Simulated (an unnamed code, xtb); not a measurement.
**Isomers of C4H3BClF in order of energy**

10 gas-phase structures of C4H3BClF, from a drawn sample of its isomers (lower ones may exist). Each was relaxed with GFN2-xTB:

A. `FB1C=CC(Cl)=C1`, a singlet
B. `FC1=CC=C(Cl)B1`, a singlet
C. `FC1=CBC(Cl)=C1`, a singlet
D. `FC1=CC(Cl)=CB1`, a singlet
E. `FC1=CC=CB1Cl`, a singlet
F. `FC1=CBC=C1Cl`, a singlet
G. `FC1=C(Cl)C=CB1`, a singlet
H. `FC1=CB(Cl)C=C1`, a singlet
I. `FB1C=CC=C1Cl`, a singlet
J. `FC1=C(Cl)BC=C1`, a singlet

Estimate their order in r2SCAN-D4/def2-SVP energy at these geometries, lowest first.

Calculated order at r2SCAN-D4/def2-SVP: A (0.0), I (3.6), H (12.6), E (20.1), F (50.1), C (50.8), D (54.6), J (55.6), G (58.8), B (60.3) kcal/mol. Less than 1 kcal/mol parts F and C, so the order within that pair means little.

Energies above the lowest of each column, in kcal/mol; the last columns are at PBE-D3(BJ)/def2-SVP geometries and were run for some of them only (a dash: not run or not comparable):

```
structure  GFN2-xTB  HF/STO-3G  r2SCAN-D4/def2-SVP  PBE-D3(BJ)/def2-SVP  CCSD(T)/def2-SVP + ΔMP2/def2-TZVPP
        A       0.0        0.0                 0.0                  0.0                                 0.0
        I       2.7        0.3                 3.6                  3.5                                 3.3
        H      10.2       11.0                12.6                 11.0                                14.2
        E      13.2       16.6                20.1                 18.0                                21.3
        F      31.1       44.5                50.1                    –                                   –
        C      31.1       44.2                50.8                    –                                   –
        D      31.1       48.2                54.6                    –                                   –
        J      34.6       45.0                55.6                    –                                   –
        G      33.9       49.8                58.8                    –                                   –
        B      34.3       48.6                60.3                    –                                   –
```

Every level run on A puts it lowest or level with the lowest. Frequencies (GFN2-xTB) were run for A, E, H, I alone. ΔMP2 is the change of the MP2 energy from the smaller to the larger basis.

Over these structures GFN2-xTB departs from r2SCAN-D4/def2-SVP by 9.5 kcal/mol on average once a common shift is removed. The r2SCAN-D4/def2-SVP energy: about 1.1 s on a shared host (unnamed code).

Hardware for the timed runs behind this: 2 threads of Intel Xeon 6975P-C (Granite Rapids). The machines were shared, and the unnamed code was a development build.
